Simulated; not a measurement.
Charge is removed step by step from the 7s1/2 level of Bh2+, starting from [Rn] 5f14 6d4 7s1. Method: Dirac Kohn-Sham, LDA (Slater exchange, Perdew-Wang correlation), spin-unpolarised, spherical densities, finite nucleus; open shells fill j = l - 1/2 first; Fermi nuclear charge, rms radius 5.97 fm (estimated from 0.836 A^(1/3) + 0.57 fm); computed with a radial shooting solver on a logarithmic mesh with Libxc functionals.

removed (e)	E - E(0) (eV)	eigenvalue (eV)	E minus straight line (eV)
0	0.000	-22.779	0.000
0.25	5.950	-24.827	-0.778
0.5	12.416	-26.900	-1.042
0.75	19.402	-28.995	-0.784
1	26.915	-31.107	0.000

Removing the whole electron costs 26.915 eV by Delta-SCF, against 22.779 eV from minus the eigenvalue at the starting occupation. Slater's transition state (half an electron removed) gives 26.900 eV. Integrating minus the eigenvalue over the occupation (Janak's theorem) gives 26.915 eV. The mean slope of the eigenvalue, de/dn, is 8.33 eV per electron. Ionisation energy of Bh2+ in the NIST Atomic Spectra Database: 26.7 eV (semi-empirical).

Beside tabulated values, note that spin-unpolarised runs miss the spin-polarisation part of the exchange energy of open shells.

Timing: 5 timed runs behind this needed 0.24 to 0.31 s of wall time each (median 0.28 s), on one thread (processor not recorded).
